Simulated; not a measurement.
Reactions of CH7NSSi2 (`N=C([SiH3])S[SiH3]`).

Gas-phase electronic energies from the program, PBE0-D4/def2-TZVP geometries. CCSD(T)/CBS is the MP2 limit (def2-TZVPP, def2-QZVPP) plus CCSD(T) − MP2 in def2-TZVPP, frozen cores. This one scheme is used for every species. Functionals use def2-TZVPP. B3LYP here is the variant with VWN-RPA as its local correlation; programs differ in this. Elements past krypton have def2 core potentials. For Hf outer-core shells are correlated without core-valence functions, which leaves a few kJ/mol of doubt a bond. Each species was taken in one conformer, which may not be the lowest.

| reaction | CCSD(T)/CBS(def2) (kcal/mol) |
| --- | --- |
| `N=C([SiH3])S[SiH3]` + `OB(Cl)CF` → `FCB(Cl)O[SiH3]` + `N=C([SiH3])S` | -12.0 |
| `N=C([SiH3])S[SiH3]` + `CC(N)O` → `CC(O)N[SiH3]` + `N=C([SiH3])S` | ? |
| `N=C([SiH3])S[SiH3]` + H–F → `N=C(F)[SiH3]` + `[SiH3]S` | 3.7 |
| `N=C([SiH3])S[SiH3]` + `O[Si](O)(F)O[SiH3]` → `O[Si](F)(O[SiH3])O[SiH3]` + `N=C([SiH3])S` | -12.9 |
| `N=C([SiH3])S[SiH3]` + `NBO` → `OBN[SiH3]` + `N=C([SiH3])S` | 0.8 |
| `N=C([SiH3])S[SiH3]` + `[OH][Hf]([Cl])([Cl])[Cl]` → `[SiH3][O][Hf]([Cl])([Cl])[Cl]` + `N=C([SiH3])S` | ? |
| `N=C([SiH3])S[SiH3]` + `N=C(N)O` → `N/C(O)=N\[SiH3]` + `N=C([SiH3])S` | -3.8 |

Problem. Fill in the missing values. (Estimate.)

Solution. The program gave: `N=C([SiH3])S[SiH3]` + `CC(N)O` → `CC(O)N[SiH3]` + `N=C([SiH3])S`: +1.2 kcal/mol; `N=C([SiH3])S[SiH3]` + `[OH][Hf]([Cl])([Cl])[Cl]` → `[SiH3][O][Hf]([Cl])([Cl])[Cl]` + `N=C([SiH3])S`: -14.8 kcal/mol.

Largest T1 diagnostic: 0.014, for `N=C([SiH3])S[SiH3]`.

Wall-clock times of runs on species here (2 to 14 atoms): PBE0-D4/def2-TZVPP single point (17 runs), 0.15 to 6 s each on 2 to 4 threads, plus one NVIDIA H100 GPU for 2 of the runs; PBE0-D4/def2-TZVP vibrational analysis (12 runs), 1.2 s to 3.5 min each on 2 to 4 threads, plus one NVIDIA H100 GPU for one of the runs. They ran on various AMD EPYC, Arm Neoverse and Intel Xeon processors (where recorded). Some hosts and some GPUs were shared with other jobs. The program was a development build.
